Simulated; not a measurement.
Reactions of C3H5ClOSi, SMILES `C#C[SiH](Cl)OC`.

Calculated with an electronic-structure code (gas phase, PBE0-D4/def2-TZVP geometries, no zero-point term in ΔE). CCSD(T)/CBS is the MP2 limit (def2-TZVPP, def2-QZVPP) plus CCSD(T) − MP2 in def2-TZVPP, frozen cores. This one scheme is used for every species, atoms too. Functionals use def2-TZVPP. No spin–orbit coupling; open shells (•) take unrestricted orbitals. Spin–orbit coupling would lower the free atoms: a little for C, Cl, O, Si. Elements past krypton have def2 core potentials. For Ga, Ge, I outer-core shells are correlated without core-valence functions, so the limit isn't a true one: a few kJ/mol of doubt a bond, and 10 to 20 or more in all where bonds break to atoms. Scalar relativity is left out up to krypton. Each species was taken in one conformer, which may not be the lowest.

| reaction | CCSD(T)/CBS(def2) (eV) |
| --- | --- |
| `C#C[SiH](Cl)OC` + `[F][Ge]([F])([F])[I]` → `CO[SiH](Cl)I` + `C#[C][Ge]([F])([F])[F]` | 0.13 |
| `C#C[SiH](Cl)OC` + `N#[C][GaH][Cl]` → `CO[SiH](Cl)C#N` + `C#[C][GaH][Cl]` | ? |
| `C#C[SiH](Cl)OC` → `C=C1C[Si]1(O)Cl` | 0.07 |
| `C#C[SiH](Cl)OC` + HCl → `C#C[SiH](Cl)Cl` + CH₃OH | 0.16 |
| `C#C[SiH](Cl)OC` → 3 C• + Cl• + 5 H• + O• + Si• | 46.17 |

Question: Fill in the missing values. (Best estimate.)

Answer: the program gave: `C#C[SiH](Cl)OC` + `N#[C][GaH][Cl]` → `CO[SiH](Cl)C#N` + `C#[C][GaH][Cl]`: +0.03 eV.

Largest T1 diagnostic: 0.013, for `N#[C][GaH][Cl]`.

Wall-clock times of runs on species here (2 to 11 atoms): PBE0-D4/def2-TZVPP single point (11 runs), 0.2 to 14 s each on 2 to 4 threads, plus one NVIDIA H100 GPU for one of the runs; CCSD(T)/def2-TZVPP single point (11 runs), 0.25 s to 8 min each on 2 to 4 threads, plus one NVIDIA H100 GPU for 2 of the runs. They ran on various AMD EPYC and Arm Neoverse processors (where recorded). Some hosts and some GPUs were shared with other jobs. The program was a development build.
